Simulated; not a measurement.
`C/C(O)=C/Cl` and `C/C(O)=C\[SeH]` differ in one atom or group (the configuration at the double bond changes too).

PBE0-D4/def2-TZVP geometries, multiplicity 1. Each molecule was computed in one conformer, which needn't be the lowest.

Scalar relativity is left out up to krypton.

```
                               property  `C/C(O)=C/Cl`
  HOMO–LUMO gap (B3LYP/def2-TZVPP) / eV           6.71
     LUMO energy (PBE0/def2-TZVPP) / eV           0.62
HOMO–LUMO gap (ωB97M-V/def2-TZVPP) / eV          11.42
    HOMO energy (B3LYP/def2-TZVPP) / eV          -6.34
    LUMO energy (B3LYP/def2-TZVPP) / eV           0.37
   HOMO–LUMO gap (PBE0/def2-TZVPP) / eV           7.17
```

Task: What does the change do to each property? (An estimate is asked.)

Result: the program gave:
| property | `C/C(O)=C\[SeH]` | shift |
| --- | --- | --- |
| HOMO–LUMO gap (B3LYP/def2-TZVPP) / eV | 5.96 | -0.75 |
| LUMO energy (PBE0/def2-TZVPP) / eV | 0.12 | -0.50 |
| HOMO–LUMO gap (ωB97M-V/def2-TZVPP) / eV | 10.46 | -0.96 |
| HOMO energy (B3LYP/def2-TZVPP) / eV | -6.09 | 0.25 |
| LUMO energy (B3LYP/def2-TZVPP) / eV | -0.14 | -0.51 |
| HOMO–LUMO gap (PBE0/def2-TZVPP) / eV | 6.43 | -0.74 |

With PBE0 the HOMO rises by 0.23 eV and the LUMO falls by 0.50 eV, so the gap narrows by about 0.73 eV. PBE moves the HOMO by 0.18 eV and ωB97M-V by 0.25 eV.

B3LYP here is the variant with VWN-RPA as its local correlation; programs differ in this.

Spin–orbit coupling is left out; it splits and shifts lone-pair levels of the heavy atoms by tenths of an eV.

Positive LUMOs are unbound, so they and the gaps depend on the basis.

Wall times of runs on species here (10 to 11 atoms): PBE0-D4/def2-TZVPP single point (2 runs), 1.9 to 3.7 s each; B97M-V/def2-TZVPP single point, 4.4 s; wB97M-V/def2-TZVPP single point (2 runs), 6 to 14 s each; PBE0-D4/def2-TZVP relaxation (2 runs), 14 to 41 s each; PBE0-D4/def2-TZVP vibrational analysis, 89 s. They ran on 4 threads of Arm Neoverse V1 or Intel Xeon 6975P-C. The hosts were shared with other jobs. The program was a development build.
